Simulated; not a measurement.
Reactions of CH₈GeOSi, SMILES `O[SiH2][CH2][GeH3]`.

Gas-phase electronic energies from the program, PBE0-D4/def2-TZVP geometries. CCSD(T)/CBS is the MP2 limit (def2-TZVPP, def2-QZVPP) plus CCSD(T) − MP2 in def2-TZVPP, frozen cores. This one scheme is used for every species. DFT in def2-TZVPP. Triplets are unrestricted, without spin–orbit coupling. def2 core potentials past Kr. For As, Ge, I outer-core shells are correlated without core-valence functions, which leaves a few kJ/mol of doubt a bond. Scalar relativity is left out up to krypton. Each species was taken in one conformer, which may not be the lowest.

| reaction | CCSD/CBS(def2) (kJ/mol) | B2PLYP (kJ/mol) | CCSD(T)/CBS(def2) (kJ/mol) |
| --- | --- | --- | --- |
| `O[SiH2][CH2][GeH3]` + `CN[SiH2]Cl` → `CN([SiH2]O)[SiH2]Cl` + `[CH3][GeH3]` | -56 | -57 | -57 |
| `O[SiH2][CH2][GeH3]` → `O[CH]([SiH3])[GeH3]` | 224 | 220 | 221 |
| `O[SiH2][CH2][GeH3]` → `[GeH2]` + `C[SiH2]O` | 159 | 150 | 165 |
| `O[SiH2][CH2][GeH3]` + `N[Si](O)(F)F` → `O[SiH2]N[Si](O)(F)F` + `[CH3][GeH3]` | -66 | -69 | -65 |
| `O[SiH2][CH2][GeH3]` + `[AsH3]` → `O[SiH2]C[AsH2]` + GeH₄ | 20 | 17 | 19 |
| `O[SiH2][CH2][GeH3]` → `CO[SiH2][GeH3]` | 86 | 78 | 86 |
| `O[SiH2][CH2][GeH3]` + `CI` → `C[SiH2][CH2][GeH3]` + `OI` | 201 | 197 | 196 |
| `O[SiH2][CH2][GeH3]` + HCl → `[Cl][GeH3]` + `C[SiH2]O` | -75 | -84 | -73 |
| `O[SiH2][CH2][GeH3]` → `[CH2]` (triplet) + `O[SiH2][GeH3]` | 456 | 453 | 467 |
| `O[SiH2][CH2][GeH3]` + HCl → `Cl[CH2][GeH3]` + `O[SiH3]` | 88 | 82 | 89 |

Largest T1 diagnostic: 0.012, for `CO[SiH2][GeH3]`.

Wall-clock times of runs on species here (2 to 14 atoms): PBE0-D4/def2-TZVPP single point (22 runs), 0.2 to 7 s each on 2 to 4 threads, plus one NVIDIA H100 GPU for 3 of the runs; PBE0-D4/def2-TZVP relaxation (22 runs), 0.65 to 75 s each on 2 to 4 threads, plus one NVIDIA H100 GPU for 3 of the runs. They ran on various AMD EPYC and Arm Neoverse processors (where recorded). Some hosts and some GPUs were shared, and the program was a development build.
